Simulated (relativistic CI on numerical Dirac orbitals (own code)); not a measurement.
**What each ingredient does to the levels of Bk²³⁺**

Base calculation: Dirac-Coulomb-Breit CI, orbitals from a KLI potential per configuration, QED by a radiative potential, unscaled Slater integrals.

Configuration list (outside the closed core [Kr] 4d10 4f14): 5s²5p⁶5d⁶, 5s²5p⁶5d⁵5f, 5s²5p⁵5d⁷, 5s²5p⁴5d⁸, 5s²5p⁶5d⁵6s, 5s²5p⁶5d⁵5g, 5s5p⁶5d⁷, 5s²5p⁶5d⁵6p, 5s²5p⁶5d⁴6s², 5s²5p⁶5d⁴5f6s, 5p⁶5d⁸, 5s²5p⁶5d⁵6d, 5s²5p⁶5d⁵7s, 5s5p⁶5d⁵6s², 5s5p⁶5d⁶6s, 5p⁶5d⁷6s. Levels of other configurations are missing.

Variants: (1) P86 correlation estimate; (2) only the first configuration. Shifts of the energy above 5s²5p⁶5d⁶ ³F4, in cm⁻¹, for the lowest level and the first level of each name with at least 55 % of one term (blank where a level changes its place among those of its configuration and J or its character, or is not in the variant):

```csv
Level,Base,Δ(1),Δ(2)
5s²5p⁶5d⁶ ³F4,0,0,0
5s²5p⁶5d⁶ ⁵D3,99946,-1,-1104
5s²5p⁶5d⁶ ³G5,123846,0,-1580
5s²5p⁶5d⁶ ³H6,126462,-2,-2877
5s²5p⁶5d⁶ ³P1,160539,+7,+4077
5s²5p⁶5d⁶ ³F3,167569,+6,+3819
5s²5p⁶5d⁶ ⁵D2,213359,-1,-559
5s²5p⁶5d⁶ ⁵D0,218849,+1,+193
5s²5p⁶5d⁶ ³H5,239163,-1,-2156
5s²5p⁶5d⁶ ¹I6,249220,-2,-3180
5s²5p⁶5d⁶ ¹D2,324910,+12,+7391
5s²5p⁶5d⁶ ¹S0,356226,+15,+9869
5s²5p⁵5d⁷ ⁵G°6,1015340,+965,
5s²5p⁵5d⁷ ³P°0,1033690,+976,
5s²5p⁵5d⁷ ⁵G°5,1128396,+990,
```

At this charge energies of transitions that change n are usually good to better than 1 %, and those within a shell (Δn = 0) to a few per cent. Terms inside the open d or f shell come out 10 to 20 % too wide with unscaled integrals.

Ionisation energy from the two ground configurations alone: base 620.876 eV; P86 correlation estimate 622.803 eV. The NIST ASD value (theoretical) is 621 eV.

LS names give the leading component of a level, which can be under half, so a name can repeat, a term be missing and a line seem to break the LS rules.

Time and hardware: 3 timed runs behind this took 0.08 to 3.9 s of wall time each, on one thread (processor not recorded).
